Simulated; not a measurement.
Reactions of CH₆GeS₂ (`SC[S][GeH3]`).

Program: an electronic-structure code. Geometries: PBE0-D4/def2-TZVP. ΔE: electronic, gas phase. CCSD(T)/CBS is the MP2 limit (def2-TZVPP, def2-QZVPP) plus CCSD(T) − MP2 in def2-TZVPP, frozen cores. This one scheme is used for every species, atoms too. Functionals use def2-TZVPP. No spin–orbit coupling; open shells (•) take unrestricted orbitals. Spin–orbit coupling would lower the free atoms: a little for C, S; clearly for Ge. Bonds to Ge are less sure, by a few kJ/mol each and by 10 to 20 or more in all where they break to atoms, as the def2 sets lack core-valence functions. Scalar relativity is left out up to krypton. Each species was taken in one conformer, which may not be the lowest.

```json
{"reaction": "`SC[S][GeH3]` + `BN` → `BNCS` + `[SH][GeH3]`", "MP2/CBS(def2) (kJ/mol)": "20", "ωB97X-V (kJ/mol)": "8", "CCSD(T)/CBS(def2) (kJ/mol)": "13"}
{"reaction": "`SC[S][GeH3]` + NH₃ → `NC[S][GeH3]` + H₂S", "MP2/CBS(def2) (kJ/mol)": "20", "ωB97X-V (kJ/mol)": "8", "CCSD(T)/CBS(def2) (kJ/mol)": "15"}
{"reaction": "`SC[S][GeH3]` + H₂ → `C[S][GeH3]` + H₂S", "MP2/CBS(def2) (kJ/mol)": "-64", "ωB97X-V (kJ/mol)": "-76", "CCSD(T)/CBS(def2) (kJ/mol)": "-72"}
{"reaction": "`SC[S][GeH3]` → C• + Ge• + 6 H• + 2 S•", "MP2/CBS(def2) (kJ/mol)": "3049", "ωB97X-V (kJ/mol)": "3055", "CCSD(T)/CBS(def2) (kJ/mol)": "3039"}
{"reaction": "`SC[S][GeH3]` → `[CH2]` (triplet) + `S[S][GeH3]`", "MP2/CBS(def2) (kJ/mol)": "427", "ωB97X-V (kJ/mol)": "420", "CCSD(T)/CBS(def2) (kJ/mol)": "411"}
{"reaction": "`SC[S][GeH3]` → `S[CH](S)[GeH3]`", "MP2/CBS(def2) (kJ/mol)": "57", "ωB97X-V (kJ/mol)": "62", "CCSD(T)/CBS(def2) (kJ/mol)": "57"}
{"reaction": "`SC[S][GeH3]` + H–F → `FCS` + `[SH][GeH3]`", "MP2/CBS(def2) (kJ/mol)": "51", "ωB97X-V (kJ/mol)": "17", "CCSD(T)/CBS(def2) (kJ/mol)": "36"}
```

Largest T1 diagnostic: 0.013, for `BNCS`.

Wall times of runs on species here (2 to 11 atoms): PBE0-D4/def2-TZVPP single point (14 runs), 0.05 to 11 s each on 2 to 4 threads; CCSD(T)/def2-QZVPP single point (6 runs), 0.15 to 18 s each on 2 threads; CCSD(T)/def2-TZVPP single point (14 runs), 0.1 s to 3.4 min each on 2 to 4 threads; PBE0-D4/def2-TZVP vibrational analysis (13 runs), 0.15 s to 3.4 min each on 2 to 4 threads. They ran on various AMD EPYC, Arm Neoverse and Intel Xeon processors (where recorded). Some hosts were shared, and the program was a development build.
